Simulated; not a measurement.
Consider the ligand exchange at a Cd–N bond: `C[S][Cd][NH2]` + dimethylamine → `C[S][Cd][N](C)C` + NH₃.

Computed with an electronic-structure code on PBE0-D4/def2-TZVP structures; ΔE is electronic, products minus reactants. CBS: MP2 limit from def2 TZ/QZ plus the TZ coupled-cluster correction, frozen cores. This one scheme is used for every species. DFT in def2-TZVPP. B3LYP here is the variant with VWN-RPA as its local correlation; programs differ in this. Elements past krypton have def2 core potentials. For Cd outer-core shells are correlated without core-valence functions, which leaves a few kJ/mol of doubt a bond. One conformer a species, not always the lowest.

| level | ΔE (eV) |
| --- | --- |
| BLYP-D4 | 0.08 |
| B3LYP-D4 | 0.10 |
| r2SCANh-D4 | 0.11 |
| ωB97M-V | 0.14 |
| B2PLYP | 0.14 |
| r2SCAN0 | 0.15 |
| SCS-MP2/def2-TZVPP | 0.10 |
| MP2/def2-QZVPP | 0.08 |

Question: What does CCSD(T)/CBS give? (Best estimate.)

Answer: The calculation gave: +0.12 eV. The listed levels differ from it by -0.04, -0.02, -0.01, 0.02, 0.02, 0.03, -0.02, -0.04 eV.

Largest T1 diagnostic among the species: 0.014.

At CCSD(T), def2-SVP lies −0.09 eV from the extrapolated value and def2-TZVPP −0.02 eV. The D4 term adds −0.08 eV with B3LYP and −0.04 eV with PBE0; it sums over pairs of atoms, weighted by their polarisabilities, and B3LYP, whose exchange is more repulsive, gets the larger term. In def2-TZVPP, CCSD(T) changes the Hartree–Fock value by −0.15 eV (the triples alone add −0.03 eV) and MP2 changes it by −0.18 eV.

CCSD(T)/CBS has its own doubt, a few kJ/mol and more with outer-core shells, so smaller differences from it don't rank the levels.

Wall-clock times of runs on species here (4 to 15 atoms): BLYP-D4/def2-TZVPP single point (4 runs), 0.46 to 3.2 s each on 2 to 4 threads, plus one NVIDIA H100 GPU for one of the runs; PBE0-D4/def2-TZVP vibrational analysis (4 runs), 7.5 s to 2.3 min each on 2 to 4 threads, plus one NVIDIA H100 GPU for one of the runs. They ran on AMD EPYC 7R13 or Arm Neoverse V1 (where recorded). Some hosts and some GPUs were shared, and the program was a development build.
